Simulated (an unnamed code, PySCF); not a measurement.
Energy difference R1 → P1, each structure at its B3LYP-D3(BJ)/def2-TZVP stationary point, reached from a drawn start; harmonic modes at that level show minima.
R1, BH7O2Si (SMILES BO[SiH3].O) (charge 0, multiplicity 1):
```xyz
11

Si    -1.636     0.446     0.277
O     -0.292     0.520    -0.661
B      1.047     0.600    -0.259
H     -1.587    -0.763     1.147
H     -2.812     0.339    -0.613
H     -1.769     1.637     1.147
H      1.832     0.945    -1.094
H      1.280     0.826     0.900
O      1.579    -1.244    -0.224
H      1.298    -1.609    -1.073
H      1.060    -1.697     0.454
```
P1, BH7O2Si (SMILES BO.O[SiH3]) (charge 0, multiplicity 1):
```xyz
11

Si    -1.57781     1.48095    -0.75777
O     -0.24434     0.51400    -0.50919
H     -2.23232     1.14782    -2.04351
H     -1.19124     2.91023    -0.77253
H     -2.47540     1.19407     0.37526
H      0.47828     0.54387    -1.14257
O      0.59186    -1.36416     1.40332
B      1.79959    -1.78336     0.99400
H      0.19595    -0.70059     0.80996
H      2.28878    -1.34415    -0.01397
H      2.36676    -2.59887     1.65689
```

P less R. No zero-point or thermal terms. One arrangement of each flexible species, with no search for the lowest. No counterpoise correction.

Correlated levels freeze the cores. CBS(a, b) extrapolates the correlation energy as X⁻³ and adds the Hartree–Fock energy of set b.

Programs: unnamed code; PySCF for the D3/D4 terms. Each number belongs to the level named beside it.

PBE/def2-TZVPPD gives -139.1 meV for the reaction energy.

**Question.** How do the other levels lie against it? Give each less PBE: PBE-D3(BJ)/def2-TZVPPD, r2SCAN/def2-TZVPPD, PBE0/def2-TZVPPD, wB97M-V/def2-TZVPPD, B2PLYP/def2-TZVPPD, MP2/CBS(aug-cc-pV(T+d)Z, aug-cc-pV(Q+d)Z), MP2/CBS(aug-cc-pV(T+d)Z, aug-cc-pV(Q+d)Z) + ΔCCSD(T)/aug-cc-pV(T+d)Z.

**Answer.** PBE-D3(BJ)/def2-TZVPPD 37.3; r2SCAN/def2-TZVPPD 69.7; PBE0/def2-TZVPPD 22.2; wB97M-V/def2-TZVPPD 50.4; B2PLYP/def2-TZVPPD -36.8; MP2/CBS(aug-cc-pV(T+d)Z, aug-cc-pV(Q+d)Z) 43.3; MP2/CBS(aug-cc-pV(T+d)Z, aug-cc-pV(Q+d)Z) + ΔCCSD(T)/aug-cc-pV(T+d)Z 31.3 meV. 6 of 7 lie above PBE; the widest gap is to r2SCAN/def2-TZVPPD.
